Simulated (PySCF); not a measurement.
Atoms are numbered as in `[CH2:1]=[C:2]([CH3:3])[Si@@H:4]([C:5]#[C:6][SiH3:7])[S:8][CH3:9]`; H(Xn) means a hydrogen on atom n. Ha(C1) is cis to C3; Hb(C1) is trans to C3.

Computational details: shielding tensors at B3LYP/pcSseg-1 (GIAO), coordinates at the PBE0-D3(BJ)/def2-SVP level, in PySCF 2.14.0 with density-fitted response routines (averaged over atoms made equivalent by symmetry, fast rotation or ring inversion, no relativistic terms, isolated molecule, one computed conformer).

Referencing at the same level of theory: $^{13}$C and $^{1}$H and $^{29}$Si against TMS; $^{33}$S against CS2.

```tsv
atoms	nucleus	count	δ (ppm)
S8	$^{33}$S	1	-172
C5	$^{13}$C	1	?
C9	$^{13}$C	1	?
H(Si7)	$^{1}$H	3	4.13
Si4	$^{29}$Si	1	-31.2
H(Si4)	$^{1}$H	1	4.91
C6	$^{13}$C	1	?
Ha(C1)	$^{1}$H	1	6.03
Si7	$^{29}$Si	1	-100.3
H(C9)	$^{1}$H	3	1.89
C1	$^{13}$C	1	?
H(C3)	$^{1}$H	3	1.94
C2	$^{13}$C	1	148.5
C3	$^{13}$C	1	?
Hb(C1)	$^{1}$H	1	6.05
```

Fill in the missing shifts.

Results:


- C1: 139.8 ppm, terminal =CH2 carbon; an sp2 carbon of a C=C bond
- C5: 117.0 ppm, alkyne carbon
- C6: 112.2 ppm, alkyne carbon
- C3: 23.6 ppm, allylic methyl carbon; a saturated carbon with 1 carbon neighbour and no heteroatom attached
- C9: 13.0 ppm, methyl carbon bonded to S

Shifts are as computed. Against solution values, carbons near 30 ppm lie about +2 ppm off and those near 130 ppm about +6 ppm. Of 1313 compounds with measured shifts, 239 miss one by over three times the rms of a fit or turn the order of signals round; such compounds aren't used in these exercises.

Run time: the B3LYP/pcSseg-1 NMR shielding run behind this (21 atoms in its input) took 83 s of wall time on one thread of Arm Neoverse N1, with a peak memory of 1.3 GiB. The host was shared with other jobs.
